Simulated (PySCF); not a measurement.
C2H9GaO2, singlet, at a GFN2-xTB geometry (such geometries of metal compounds can be far from the true shape), with bond 3-2 at 2.4 times its length.

PySCF was given this input:
```python
from pyscf import gto, scf, mcscf
import numpy

mol = gto.M(
    atom='''
Ga    0.179317   -0.079121   -0.168855
C     1.134797    1.686640   -0.550134
H     2.993690    1.404849   -2.371980
H     1.618474    2.072744    0.347582
H     0.430608    2.438945   -0.912747
C     0.920712   -1.764303    0.699101
H     1.541246   -1.522083    1.560750
H     1.530273   -2.347675    0.006935
H     0.100056   -2.400476    1.036419
O    -1.349288   -0.321492   -1.077643
H    -1.482109   -0.604101   -1.975923
O    -1.177076    0.591806    1.470970
H    -1.881930    0.041968    1.102183
H    -1.446918    1.507656    1.338134
''',
    basis='sto-3g',
    charge=0,
    spin=0,
    verbose=3,
)

mf = scf.RHF(mol)
mf.kernel()
mc = mcscf.CASSCF(mf, 4, 2)
mc.fix_spin_(ss=0.0)
mc = mc.state_average_([0.5, 0.5])
mc.kernel()
```

Question: Predict the SCF-reference Mulliken (on the basis functions themselves) charges in atom order from SA2-CASSCF(2,4)/STO-3G run with PySCF.

Answer: Ga1 0.64, C2 -0.20, H3 -0.13, H4 0.04, H5 0.04, C6 -0.32, H7 0.04, H8 0.04, H9 0.03, O10 -0.52, H11 0.16, O12 -0.33, H13 0.27, H14 0.25

Question: Estimate the SCF-reference HOMO-LUMO gap that SA2-CASSCF(2,4)/STO-3G returns for this input.

Answer: 7.82 eV

Question: Estimate the number of basis functions that SA2-CASSCF(2,4)/STO-3G returns for this input.

Answer: 47

Question: What SCF-reference dipole moment does SA2-CASSCF(2,4)/STO-3G give?

Answer: 4.39 D
